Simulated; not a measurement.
Computed with an electronic-structure code on PBE0-D4/def2-TZVP structures; ΔE is electronic, products minus reactants. CCSD(T)/CBS is the MP2 limit (def2-TZVPP, def2-QZVPP) plus CCSD(T) − MP2 in def2-TZVPP, frozen cores. This one scheme is used for every species. Functionals use def2-TZVPP. B3LYP here is the variant with VWN-RPA as its local correlation; programs differ in this. HSE06 is defined as in plane-wave codes. Elements past krypton have def2 core potentials. For In outer-core shells are correlated without core-valence functions, which leaves a few kJ/mol of doubt a bond. Each species was taken in one conformer, which may not be the lowest.

Consider the ligand exchange at the In–S bond: `C[O][In]([SH])[Cl]` + H–F → `C[O][In]([F])[Cl]` + H₂S.

`C[O][In]([SH])[Cl]`:

Z-matrix (Å, degrees):
```
C
O 1 1.409
H 1 1.097 2 113.7
H 1 1.096 2 109.3 3 120.5
H 1 1.096 2 110.0 3 -121.0
In 2 1.965 1 122.9 3 7.0
Cl 6 2.318 2 115.3 1 -1.8
S 6 2.351 2 121.4 1 178.7
H 8 1.346 6 91.8 2 -0.5
```

H–F:

Z-matrix (Å, degrees):
```
F
H 1 0.920
```

`C[O][In]([F])[Cl]`:

Z-matrix (Å, degrees):
```
C
O 1 1.414
H 1 1.095 2 113.5
H 1 1.094 2 107.7 3 119.6
H 1 1.096 2 111.2 3 -122.1
In 2 1.955 1 121.3 3 34.3
Cl 6 2.284 2 126.0 1 175.6
F 6 1.940 2 115.3 1 -6.0
```

H₂S:

Z-matrix (Å, degrees):
```
S
H 1 1.341
H 1 1.341 2 92.3
```

```json
{"level": "LDA (SPW92)", "ΔE (kJ/mol)": "54.2", "difference from CCSD(T)/CBS": "5.2"}
{"level": "PBE-D4", "ΔE (kJ/mol)": "44.9", "difference from CCSD(T)/CBS": "-4.1"}
{"level": "revPBE-D4", "ΔE (kJ/mol)": "42.8", "difference from CCSD(T)/CBS": "-6.2"}
{"level": "BLYP-D4", "ΔE (kJ/mol)": "34.9", "difference from CCSD(T)/CBS": "-14.1"}
{"level": "r2SCAN-D4", "ΔE (kJ/mol)": "41.6", "difference from CCSD(T)/CBS": "-7.4"}
{"level": "B97M-V", "ΔE (kJ/mol)": "35.5", "difference from CCSD(T)/CBS": "-13.5"}
{"level": "PBE0-D4", "ΔE (kJ/mol)": "52.0", "difference from CCSD(T)/CBS": "3.0"}
{"level": "B3LYP-D4", "ΔE (kJ/mol)": "41.7", "difference from CCSD(T)/CBS": "-7.3"}
{"level": "r2SCANh-D4", "ΔE (kJ/mol)": "45.1", "difference from CCSD(T)/CBS": "-3.9"}
{"level": "HSE06-D4", "ΔE (kJ/mol)": "52.6", "difference from CCSD(T)/CBS": "3.6"}
{"level": "BHLYP-D4", "ΔE (kJ/mol)": "46.3", "difference from CCSD(T)/CBS": "-2.7"}
{"level": "CAM-B3LYP-D4", "ΔE (kJ/mol)": "36.3", "difference from CCSD(T)/CBS": "-12.7"}
{"level": "ωB97X-V", "ΔE (kJ/mol)": "37.0", "difference from CCSD(T)/CBS": "-12.0"}
{"level": "ωB97M-V", "ΔE (kJ/mol)": "42.6", "difference from CCSD(T)/CBS": "-6.4"}
{"level": "B2PLYP", "ΔE (kJ/mol)": "39.8", "difference from CCSD(T)/CBS": "-9.2"}
{"level": "PBE-QIDH", "ΔE (kJ/mol)": "53.0", "difference from CCSD(T)/CBS": "4.0"}
{"level": "PBE", "ΔE (kJ/mol)": "40.6", "difference from CCSD(T)/CBS": "-8.4"}
{"level": "revPBE", "ΔE (kJ/mol)": "36.3", "difference from CCSD(T)/CBS": "-12.7"}
{"level": "BLYP", "ΔE (kJ/mol)": "26.9", "difference from CCSD(T)/CBS": "-22.1"}
{"level": "r2SCAN", "ΔE (kJ/mol)": "40.4", "difference from CCSD(T)/CBS": "-8.6"}
{"level": "PBE0", "ΔE (kJ/mol)": "48.0", "difference from CCSD(T)/CBS": "-1.0"}
{"level": "B3LYP", "ΔE (kJ/mol)": "34.7", "difference from CCSD(T)/CBS": "-14.3"}
{"level": "r2SCANh", "ΔE (kJ/mol)": "43.8", "difference from CCSD(T)/CBS": "-5.2"}
{"level": "r2SCAN0", "ΔE (kJ/mol)": "48.2", "difference from CCSD(T)/CBS": "-0.8"}
{"level": "HSE06", "ΔE (kJ/mol)": "48.7", "difference from CCSD(T)/CBS": "-0.3"}
{"level": "BHLYP", "ΔE (kJ/mol)": "38.7", "difference from CCSD(T)/CBS": "-10.3"}
{"level": "CAM-B3LYP", "ΔE (kJ/mol)": "31.9", "difference from CCSD(T)/CBS": "-17.1"}
{"level": "HF/def2-SVP", "ΔE (kJ/mol)": "34.8", "difference from CCSD(T)/CBS": "-14.2"}
{"level": "MP2/def2-SVP", "ΔE (kJ/mol)": "34.1", "difference from CCSD(T)/CBS": "-14.9"}
{"level": "CCSD/def2-SVP", "ΔE (kJ/mol)": "32.5", "difference from CCSD(T)/CBS": "-16.5"}
{"level": "CCSD(T)/def2-SVP", "ΔE (kJ/mol)": "33.8", "difference from CCSD(T)/CBS": "-15.2"}
{"level": "HF/def2-TZVPP", "ΔE (kJ/mol)": "34.8", "difference from CCSD(T)/CBS": "-14.2"}
{"level": "MP2/def2-TZVPP", "ΔE (kJ/mol)": "56.2", "difference from CCSD(T)/CBS": "7.2"}
{"level": "SCS-MP2/def2-TZVPP", "ΔE (kJ/mol)": "46.3", "difference from CCSD(T)/CBS": "-2.7"}
{"level": "CCSD/def2-TZVPP", "ΔE (kJ/mol)": "46.7", "difference from CCSD(T)/CBS": "-2.3"}
{"level": "CCSD(T)/def2-TZVPP", "ΔE (kJ/mol)": "48.4", "difference from CCSD(T)/CBS": "-0.6"}
{"level": "SCS-MP2/def2-QZVPP", "ΔE (kJ/mol)": "45.7", "difference from CCSD(T)/CBS": "-3.3"}
{"level": "HF/CBS(def2)", "ΔE (kJ/mol)": "31.4", "difference from CCSD(T)/CBS": "-17.6"}
{"level": "MP2/CBS(def2)", "ΔE (kJ/mol)": "56.8", "difference from CCSD(T)/CBS": "7.8"}
{"level": "CCSD/CBS(def2)", "ΔE (kJ/mol)": "47.4", "difference from CCSD(T)/CBS": "-1.6"}
{"level": "CCSD(T)/CBS", "ΔE (kJ/mol)": "49.0", "difference from CCSD(T)/CBS": "0"}
```

What do rigid-rotor, harmonic-oscillator terms from PBE0-D4/def2-TZVP frequencies (298.15 K, 1 bar) make of the CCSD(T)/CBS value? (Best estimate.)

The program gave: ΔZPE = -4.7 kJ/mol, ΔH = +43.2 kJ/mol, ΔS = 10 J/(mol·K), ΔG = +40.2 kJ/mol. Modes under 50 cm⁻¹ make the entropy rough.

Largest T1 diagnostic among the species: 0.016.

Leaving LDA and LC-ωPBE aside and taking each functional with its dispersion term where it has one, the values spread over 18.0 kJ/mol, from BLYP-D4 to PBE-QIDH. LDA lies +13.5 kJ/mol from PBE without D4. From PBE to PBE0 (25 % exact exchange), in def2-TZVPP and without D4, ΔE moves by +7.4 kJ/mol.

CCSD(T)/CBS has its own doubt, a few kJ/mol and more with outer-core shells, so smaller differences from it don't rank the levels.

Wall times of runs on species here (2 to 9 atoms): revPBE-D4/def2-TZVPP single point (4 runs), 0.15 to 2.4 s each on 2 to 4 threads; CAM-B3LYP-D4/def2-TZVPP single point (4 runs), 0.2 to 4.4 s each on 2 to 4 threads; LC-wPBE/def2-TZVPP single point (2 runs), 2.2 to 3.1 s each on 4 threads; wB97X-V/def2-TZVPP single point (4 runs), 0.4 to 9.5 s each on 2 to 4 threads; wB97M-V/def2-TZVPP single point (4 runs), 0.55 to 14 s each on 2 to 4 threads; CCSD(T)/def2-TZVPP single point (4 runs), 0.25 s to 4.4 min each on 2 to 4 threads. They ran on Arm Neoverse V1 or Arm Neoverse V2 (where recorded). Some hosts were shared, so the times are rough. The program was a development build.
